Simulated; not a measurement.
Reaction (formal exchange of groups at a C–C bond): `BCC1CO1` + `[NH2][GeH3]` → `B[CH2][GeH2][NH2]` + `C1CO1`

Calculated with an electronic-structure code (gas phase, PBE0-D4/def2-TZVP geometries, no zero-point term in ΔE). CBS: MP2 limit from def2 TZ/QZ plus the TZ coupled-cluster correction, frozen cores. Functionals use def2-TZVPP. B3LYP here is the variant with VWN-RPA as its local correlation; programs differ in this. For Ge outer-core shells are correlated without core-valence functions, which leaves a few kJ/mol of doubt a bond. Scalar relativity is left out up to krypton. One conformer a species, not always the lowest.

```
             level  ΔE (kJ/mol)
          B3LYP-D4        -36.1
             B3LYP        -33.9
CCSD(T)/def2-TZVPP        -40.4
SCS-MP2/def2-QZVPP        -38.9
```

(1) What does CCSD(T)/CBS give? (An estimate is asked.)

Largest T1 diagnostic among the species: 0.011.

Results:

(1) The program gave: -40.5 kJ/mol. The listed levels differ from it by 4.4, 6.6, 0.1, 1.6 kJ/mol.

In def2-TZVPP, CCSD(T) changes the Hartree–Fock value by −17.5 kJ/mol (the triples alone add −2.4 kJ/mol) and MP2 changes it by −21.3 kJ/mol.

CCSD(T)/CBS has its own doubt, a few kJ/mol and more with outer-core shells, so smaller differences from it don't rank the levels.

Wall-clock times of runs on species here (7 to 12 atoms): PBE0-D4/def2-TZVPP single point (4 runs), 1.4 to 3.2 s each; CCSD(T)/def2-TZVPP single point (4 runs), 5.5 s to 3.4 min each. They ran on 2 to 4 threads of Arm Neoverse V1 (where recorded). Some hosts were shared, so the times are rough. The program was a development build.
